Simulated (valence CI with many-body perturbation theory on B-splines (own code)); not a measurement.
The numbers below are computed, except where a source is named.
Bk LXXVI in three bases

Level of theory: valence CI with perturbative core correlation (CI+MBPT): four valence electrons over a frozen Dirac-Fock core [Ar], a basis of 7 s, 7 p, 8 d, 6 f, 4 g, 1 h functions for each j, with the one-electron correlation potential Σ1 (screened to all orders), the two-electron term Σ2, the three-electron term Σ3, Breit, model QED; selected single and double excitations, second order for the rest, scaled by the run's own slope (own B-spline code, finite nucleus).

The last digits are not significant, and no measured levels were compared; by estimate large intervals hold to a few tenths of a per cent, small ones and those within an open d or f shell to about a per cent. The list stops below the first excitations out of the core. Only levels of the ground parity were solved; by the run's estimate the other parity begins above the list, which can be wrong where configurations are misplaced.

The reference run has the lowest level (3d3/2^4) J=0 and an ionisation energy of 9880.83 eV. Its largest variational space holds 13398 state functions.

Levels are named by their leading jj configuration (3d3/2^4 stands for four electrons in 3d with j = 3/2), which in mixed levels can hold well under half, so a name can repeat and another be missing.

Changed runs:
A. basis 6 s, 6 p, 5 d, 5 f, 1 g
B. basis 5 s, 5 p, 4 d, 4 f

Excitation energies of the reference run in cm⁻¹, and shifts in cm⁻¹:

```json
{"Level": "(3d3/2^3 3d5/2) J=1", "Reference": "1995060", "A": "-243", "B": "-413"}
{"Level": "(3d3/2^3 3d5/2) J=4", "Reference": "2112590", "A": "+53", "B": "+345"}
{"Level": "(3d3/2^3 3d5/2) J=2", "Reference": "2176510", "A": "-6.5", "B": "+523"}
{"Level": "(3d3/2^3 3d5/2) J=3", "Reference": "2208680", "A": "+16", "B": "+570"}
{"Level": "Ionisation energy (eV)", "Reference": "9880.83", "A": "-0.08", "B": "-0.13"}
```

Time and hardware: 3 timed runs behind this took 13 to 20 s of wall time each, on one thread of Arm Neoverse V1. The hosts were shared with other jobs.
